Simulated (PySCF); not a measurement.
## Dipole response of At⁺ (astatine, charge +1)

[Xe] 4f14 5d10 6s2 6p3 7s1, high-spin 5S determinant (an excited configuration). Calculation: PySCF 2.14, in aug-cc-pVQZ-PP with ECP60MDF (7s7p5d3f2g, 92 functions); a scalar-relativistic core potential. Coupled (time-dependent) response in atomic units; α is the mean over directions.

```csv
method,mean α (bohr³),C₆ (like pair),S(−4)
B3LYP,145.1,1859,13630
TPSS,170.9,2298,19690
```

S(−4) is the Cauchy moment in α(ω) = α(0) + S(−4) ω² + …

α(iu) at TPSS:

| u (hartree) | α(iu) (bohr³) |
| --- | --- |
| 0 | 170.9 |
| 0.0500 | 133.4 |
| 0.100 | 83.73 |
| 0.200 | 39.71 |
| 0.300 | 25.12 |
| 0.500 | 14.33 |
| 0.750 | 8.963 |
| 1.00 | 6.290 |
| 1.50 | 3.738 |
| 2.00 | 2.554 |
| 3.00 | 1.451 |
| 5.00 | 0.6557 |

For an ion, C₆ is the dispersion term alone; charge-induced terms of lower order in 1/R come first.

Energies and moments cover only the electrons outside the core potential. Spin-orbit coupling, which splits the p, d and f shells strongly at this Z, is absent. Spin-orbit coupling is strong in this species (close to jj coupling), so the high-spin LS determinant is a model state, not a physical level. The outer electron is Rydberg-like, and this basis confines it to a smaller radius and binds it less than a complete one would.
